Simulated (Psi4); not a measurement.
gold atom (Au), doublet (core potentials on Au).

Input for Psi4:
```
memory 2 GB

molecule mol {
0 2
  Au    0.000000    0.000000    0.000000
}

set basis def2-tzvp
set reference uks

energy('blyp')
print_variables()
```

Estimate the <S^2> that BLYP/def2-TZVP (Psi4) returns for this input.

0.751

Give the number of basis functions at the level BLYP/def2-TZVP.

40

What total energy does BLYP/def2-TZVP give?

-135.695587 Ha

These values belong to the state on which the SCF converged, which isn't shown to be the lowest.
